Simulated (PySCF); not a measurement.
Several orderings of computed values.

All species are isolated and taken at one optimised geometry, non-relativistic unless stated; the electronic structure was computed with PySCF and density fitting.

Dipoles, sizes and rotational constants follow the conformer. The torsions of the flexible species, by atom-mapped SMILES:
- `[CH2:1]=[CH:2]/[C:3]([CH3:4])=[C:5](/[CH3:6])[C:7]#[N:8]`: C1–C2–C3–C4 0°
- `[CH3:1][S:2](=[O:3])(=[O:4])[N:5]([SiH3:6])[S:7]([CH3:8])(=[O:9])=[O:10]`: C1–S2–N5–Si6 -79°, S2–N5–S7–C8 78°
- `[NH2:1][CH2:2][c:3]1[cH:4][cH:5][cH:6][cH:7][cH:8]1`: N1–C2–C3–C4 -88°, H–N1–C2–C3 59°, H–N1–C2–C3 -59°
- `[CH3:1][P+:2]([CH3:3])([CH3:4])[CH:5]1[CH2:6][CH2:7]1`: C1–P2–C5–C6 -22°
- `[CH3:1]/[CH:2]=[CH:3]/[PH2+:4][CH:5]([CH3:6])[CH3:7]`: C2–C3–P4–C5 -114°, C3–P4–C5–C6 64°
- `[CH2:1]=[N:2][C@:3]12[CH2:4][C@@H:5]3[C@H:6]([CH2:7]1)[C@H:8]23`: C1–N2–C3–C4 14°
- `[CH3:1][CH2:2][c:3]1[cH:4][cH:5][cH:6][cH:7][n:8]1`: C1–C2–C3–C4 -85°

The conformers of `CC1=C[Si@@](F)(C(Cl)Cl)CC1`, `N#CC=C1CCCC1` and `O=C(O)COC(=S)O[SiH3]` aren't listed.

Question: Rank by smallest rotational constant, highest first (GFN2-xTB).
A. `NCC1=CC=CC=C1`
B. `C=N[C@]12C[C@@H]3[C@H](C1)[C@@H]32`
C. `C=C/C(C)=C(/C)C#N`
D. `CS(=O)(=O)N([SiH3])S(C)(=O)=O`
E. `CC([PH2+]/C=C/C)C`
F. `C[P+](C)(C)C1CC1`

Answer: B (1.703 GHz), F (1.509 GHz), A (1.238 GHz), C (1.065 GHz), E (0.851 GHz), D (0.697 GHz).

Question: By how much do the two ends of that ranking differ?

Answer: By 1.006 GHz, between `C=N[C@]12C[C@@H]3[C@H](C1)[C@@H]32` and `CS(=O)(=O)N([SiH3])S(C)(=O)=O`.

Question: Rank by dipole moment, highest first (PBE0/pcSseg-1 at GFN2-xTB geometries).
A. `NCc1ccccc1`
B. `CS(=O)(=O)N([SiH3])S(C)(=O)=O`
C. `CCC1=CC=CC=N1`
D. `C/C(C=C)=C(\C)C#N`

Answer: D (4.58 D), C (1.85 D), A (1.23 D), B (0.96 D).

Question: By how much do the two ends of that ranking differ?

Answer: By 3.62 D, between `C=C/C(C)=C(/C)C#N` and `CS(=O)(=O)N([SiH3])S(C)(=O)=O`.

Question: Rank by HOMO energy, highest first (PBE0/pcSseg-1 at GFN2-xTB geometries).
A. `C=C/C(C)=C(/C)C#N`
B. `C/C=C/[PH2+]C(C)C`
C. `CS(=O)(=O)N([SiH3])S(C)(=O)=O`
D. `C=N[C@]12C[C@@H]3[C@H](C1)[C@@H]32`
E. `CC1=C[Si@@](F)(C(Cl)Cl)CC1`

Answer: D (-6.86 eV), A (-6.99 eV), E (-7.72 eV), C (-8.87 eV), B (-12.44 eV).

Question: By how much do the two ends of that ranking differ?

Answer: By 5.58 eV, between `C=N[C@]12C[C@@H]3[C@H](C1)[C@@H]32` and `C/C=C/[PH2+]C(C)C`.

Question: Rank by HOMO–LUMO gap, lowest first (PBE0/pcSseg-1 at GFN2-xTB geometries).
A. `O=C(O)COC(=S)O[SiH3]`
B. `C=N[C@]12C[C@@H]3[C@H](C1)[C@@H]32`
C. `O=S(C)(=O)N([SiH3])S(=O)(C)=O`
D. `C[P+](C)(C)C1CC1`
E. `C(=C)/C(C)=C(\C#N)C`
F. `N#CC=C1CCCC1`
G. `C/C=C/[PH2+]C(C)C`
H. `NCc1ccccc1`

Answer: E (5.16 eV), A (5.80 eV), F (6.28 eV), H (6.38 eV), B (6.53 eV), G (7.15 eV), C (8.84 eV), D (9.89 eV).

Question: Give the two extremes of that set in kcal/mol.

Answer: `C=C/C(C)=C(/C)C#N`: 119 kcal/mol; `C[P+](C)(C)C1CC1`: 228 kcal/mol.

Time and hardware: 10 timed runs behind this (PBE0/pcSseg-1 NMR shielding; inputs of 15 to 21 atoms) took 19 s to 1.8 min of wall time each (median 35 s), on one thread of various Arm Neoverse and Intel Xeon processors (where recorded). Some hosts were shared with other jobs.
